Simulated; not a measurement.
`COB(C)[SeH]` + `CC[N](C)[Ge]([CH3])([F])[O]C` → `CB(F)[SeH]` + `CC[N](C)[Ge]([CH3])([O]C)[O]C`  (redistribution)

Isolated molecules relaxed with PBE0-D4/def2-TZVP; ΔE leaves out vibrations. CBS: MP2 limit from def2 TZ/QZ plus the TZ coupled-cluster correction, frozen cores. Functionals use def2-TZVPP. For Ge, Se outer-core shells are correlated without core-valence functions, which leaves a few kJ/mol of doubt a bond. Scalar relativity is left out up to krypton. One conformer a species, not always the lowest.

```tsv
species	r2SCAN-D4 energy (Eh)
`COB(C)[SeH]`	-2582.08693
`CC[N](C)[Ge]([CH3])([F])[O]C`	-2505.79702
`CB(F)[SeH]`	-2566.82967
`CC[N](C)[Ge]([CH3])([O]C)[O]C`	-2521.04240
```

Q: Work out ΔE.

A: ΔE = (-2566.82967) + (-2521.04240) − (-2582.08693) − (-2505.79702) = 0.01188 Eh = +0.32 eV. CCSD(T)/CBS gives +0.32 eV.

Largest T1 diagnostic among the species: 0.011.

The D4 term adds −0.03 eV with B3LYP and −0.03 eV with PBE0; it sums over pairs of atoms, weighted by their polarisabilities, and B3LYP, whose exchange is more repulsive, gets the larger term.

B3LYP here is the variant with VWN-RPA as its local correlation; programs differ in this.

Wall-clock times of runs on species here: CCSD(T)/def2-TZVPP single point (4 runs), 58 s to 4.9 min each. They ran on 2 to 5 threads of AMD EPYC 7R13 or Arm Neoverse V2 (where recorded), plus one NVIDIA H100 GPU for 2 of the runs. Some shared hosts and GPUs; development build.
